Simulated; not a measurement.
Valence configurations of the neptunium ion Np2+ (all share [Rn]). All-electron calculation, scalar-relativistic Kohn-Sham, PBE, spin-unpolarised, spherical densities, finite nucleus; Fermi nuclear charge, rms radius 5.7436 fm. Program: a radial shooting solver on a logarithmic mesh with Libxc functionals. Energies are relative to 5f5; eigenvalues in eV.

valence,E (eV),e(5f),e(6d),e(7p),e(7s)
5f5,0.000,-14.329,-,-,-
5f4.5 7s0.5,0.365,-16.610,-,-,-15.156
5f4.5 6d0.5,0.869,-15.877,-13.705,-,-
5f4 7s1,1.532,-19.069,-,-,-15.936
5f4 6d1,2.233,-17.514,-14.313,-,-
5f4.5 7p0.5,2.800,-17.271,-,-10.690,-
5f3 7s2,6.556,-24.407,-,-,-17.519
5f4 7p1,6.664,-20.386,-,-11.582,-

NIST lists [Rn] 5f5 as the ground configuration; this level of theory agrees among the configurations tried. The energies are those of spherical spin-averaged densities, not of single terms.

Cost: 8 timed runs behind this took 0.15 to 0.18 s of wall time each (median 0.17 s), on one thread (processor not recorded).
